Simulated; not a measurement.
As26+, configuration [He] 2s1 2p3 3p1 (not the ground configuration).

Method: scalar-relativistic Kohn-Sham, PBE, spin-polarised, spherical densities, finite nucleus; open shells are filled with parallel spins first; Fermi nuclear charge, rms radius 4.0968 fm; computed with a radial shooting solver on a logarithmic mesh with Libxc functionals.

Energy parts (eV):
| part | energy |
|---|---|
| total | -43290.524 |
| kinetic | 44345.014 |
| electron-nucleus | -90925.080 |
| Hartree | 4362.729 |
| exchange-correlation | -1073.187 |

Orbitals (lengths in bohr, moments of r in powers of bohr; <r^-3> diverges for s and p1/2; r(max) is where P^2 peaks; r(90%) holds 90 % of the orbital's charge):
| orbital | occ. | eigenvalue (eV) | <r> | r(max) | <r^-3> | r(90%) |
|---|---|---|---|---|---|---|
| 1s up | 1 | -13413.07 | 0.04537 | 0.02970 | - | 0.0810 |
| 1s down | 1 | -13381.68 | 0.04529 | 0.02968 | - | 0.0809 |
| 2s up | 1 | -2920.023 | 0.1910 | 0.1640 | - | 0.293 |
| 2p up | 3 | -2787.848 | 0.1643 | 0.1298 | 1279 | 0.265 |
| 3s up | 0 | -1201.861 | 0.4520 | 0.4314 | - | 0.653 |
| 3p up | 1 | -1159.345 | 0.4315 | 0.4090 | 341.7 | 0.636 |
| 3d up | 0 | -1114.040 | 0.3725 | 0.3170 | 57.97 | 0.564 |

The highest occupied level is 3p up at -1159.3 eV. The configuration is held as typed, so some empty levels lie below it. Summed over all electrons, <r^2> = 0.3607 bohr^2, which gives a Langevin (diamagnetic) susceptibility term of -0.286 x 10^-6 cm^3/mol. The electron density at the nucleus is 3.423e+04 e/bohr^3 (large components only). Spin moment in Bohr magnetons: 5. The spin density at the nucleus is 1812 e/bohr^3 (1s -37, 2s 1849).

Run time: the run behind this needed 0.08 s of wall time on one thread (processor not recorded).
